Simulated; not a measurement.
Exchange energies: the exact (Fock) value of the Kohn-Sham orbitals and density-functional approximations, as 100 (|E| - |E exact|)/|E exact|, negative where the magnitude is too small. Species: Bh7+ [Rn] 5f14; Hg [Hg]; Cn [Rn] 5f14 6d10 7s2. All-electron calculation, non-relativistic Kohn-Sham, PBE, spin-polarised, spherical densities, point nucleus. Program: a radial shooting solver on a logarithmic mesh with Libxc functionals. Every spin shell is full or empty, so the densities are truly spherical. Functionals are evaluated on that one density, not self-consistently.

| functional | Bh7+ | Hg | Cn |
|---|---|---|---|
| exact (hartree) | -550.254 | -345.057 | -595.266 |
| LDA | -3.34 | -3.77 | -3.28 |
| PBE | -0.33 | -0.32 | -0.35 |
| revPBE | -0.26 | -0.23 | -0.29 |
| PW91 | +0.03 | +0.07 | +0.01 |
| PW86 | -0.48 | -0.36 | -0.52 |
| OPTX | +2.23 | +1.92 | +2.25 |
| WC | -0.56 | -0.59 | -0.56 |
| AM05 | -3.19 | -3.58 | -3.14 |
| G96 | +0.48 | +0.49 | +0.45 |
| APBE | +0.18 | +0.27 | +0.15 |
| TPSS | -0.50 | -0.40 | -0.52 |
| SCAN | -0.03 | +0.07 | -0.06 |
| r2SCAN | -0.24 | -0.16 | -0.27 |
| MVS | +0.03 | +0.09 | 0.00 |

Timing: 3 timed runs behind this took 0.33 to 0.41 s of wall time each, on one thread (processor not recorded).
